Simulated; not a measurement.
AlH2(OiPr) (C₃H₉AlO). The state is a triplet with charge 0. Geometry r2SCAN-D4/def2-SVP, that of the neutral singlet; atoms count from 1.

```xyz
14

Al    1.561   -1.523   -0.942
H     2.729   -2.539   -0.617
H     1.038   -1.222   -2.414
O     0.883   -0.744    0.410
C    -0.114    0.197    0.740
C    -1.491   -0.325    0.345
C     0.192    1.547    0.102
H    -0.090    0.319    1.840
H    -1.561   -0.433   -0.751
H    -2.289    0.361    0.672
H    -1.674   -1.309    0.805
H     1.199    1.887    0.390
H     0.150    1.471   -0.998
H    -0.533    2.314    0.419
```

At PBE0-D4/def2-TZVP a singlet of charge 0 lies 5.02 eV below the triplet at the same geometry.

Question: Estimate the Mulliken populations from the PBE0/def2-TZVP orbitals of the program.

Answer: 
```
atom  charge (e)  spin (α − β)
 Al1       -0.17          1.07
  H2        0.02          0.18
  H3        0.07          0.32
  O4       -0.20          0.35
  C5        0.09         -0.01
  C6       -0.37          0.02
  C7       -0.37          0.03
  H8        0.11          0.05
  H9        0.13          0.00
 H10        0.13          0.00
 H11        0.15          0.00
 H12        0.15          0.00
 H13        0.13          0.00
 H14        0.13          0.00
```
Mulliken values depend strongly on the basis.

Question: Where does the spin sit?

Answer: Summed by element: Al 1.07, H 0.54, O 0.35, C 0.04, of 2 unpaired in all. Largest on single atoms: Al1 1.07, O4 0.35, H3 0.32.

Question: And the Mayer bond orders between heavy atoms (over 0.3)?

Answer: Al1–O4 1.09 (1.70 Å); O4–C5 0.98 (1.41 Å); C5–C6 0.99 (1.52 Å); C5–C7 0.99 (1.52 Å).
